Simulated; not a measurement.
Correlation energies from several functionals, in hartree. Species: Zn+ [Ar] 3d10 4s1; Mt4+ [Rn] 5f14 6d5; Ne [Ne]; C5+ 1s1. All-electron calculation, non-relativistic Kohn-Sham, LDA (Slater exchange, Perdew-Wang correlation), spin-polarised, spherical densities, point nucleus. Program: a radial shooting solver on a logarithmic mesh with Libxc functionals. Every spin shell is full or empty, so the densities are truly spherical. Functionals are evaluated on that one density, not self-consistently.

functional      Zn+     Mt4+        Ne         C5+
PW92        -2.6069  -11.601  -0.73980   -0.042861
VWN5        -2.6195  -11.646  -0.74337   -0.042788
PZ          -2.6020  -11.611  -0.73717   -0.043113
Chachiyo    -2.5669  -11.485  -0.72426   -0.042424
PBE         -1.3749  -7.0139  -0.34648  -0.0061923
PBEsol      -1.5758  -7.7932  -0.40807  -0.0087214
LYP         -1.3973  -5.9030  -0.38293           0
P86         -1.5594  -7.8328  -0.38460   0.0028961
AM05        -2.4018  -11.013  -0.66477   -0.037406
r2SCAN      -1.3998  -7.0541  -0.34623           0

Timing: 4 timed runs behind this took 0.08 to 0.5 s of wall time each, on one thread (processor not recorded).
